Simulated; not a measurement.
Relaxation of C2H5AsS (9 atoms, charge 0, multiplicity 1), to a largest force component of 0.015 eV/Å in at most 40 steps.

Level of theory: RHF/def2-SVP.

```xyz
9
Properties=species:S:1:pos:R:3:forces:R:3
C 0.232 0.661 -0.944 -2.47 2.66 -1.60
C -0.204 -0.405 0.014 0.92 0.95 -0.47
S 1.168 -1.386 0.518 0.72 -0.66 1.18
As 0.078 0.113 1.862 -0.99 -2.15 0.65
H 0.347 0.266 -1.982 0.23 0.28 0.86
H -0.641 1.463 -1.013 1.87 -1.54 -0.02
H 1.139 1.226 -0.628 -0.61 -0.76 -0.23
H -1.076 -0.968 -0.229 -0.72 -0.11 -0.18
H -0.956 -1.016 2.385 1.05 1.33 -0.18
```

Q: Where does it end, and by what steps?

A: It converged. After 5 steps the energy has fallen by 0.497 eV; As4 moved furthest, 0.16 Å.

| step | energy less start (eV) | largest force component (eV/Å) | accepted |
| --- | --- | --- | --- |
| 0 | 0.0000 | 2.665 | yes |
| 1 | -0.4075 | 0.730 | yes |
| 2 | -0.4863 | 0.268 | yes |
| 3 | -0.4912 | 0.160 | yes |
| 4 | -0.4968 | 0.034 | yes |
| 5 | -0.4969 | 0.014 | yes |

```xyz
9
Properties=species:S:1:pos:R:3
C 0.188 0.718 -0.987
C -0.162 -0.363 0.011
S 1.171 -1.457 0.575
As 0.101 -0.030 1.926
H 0.388 0.282 -1.968
H -0.638 1.424 -1.092
H 1.077 1.269 -0.680
H -1.074 -0.904 -0.222
H -0.964 -0.985 2.419
```

Run time: 17 s on 1 thread of Arm Neoverse V2, on a shared host, peak memory 0.22 GiB.
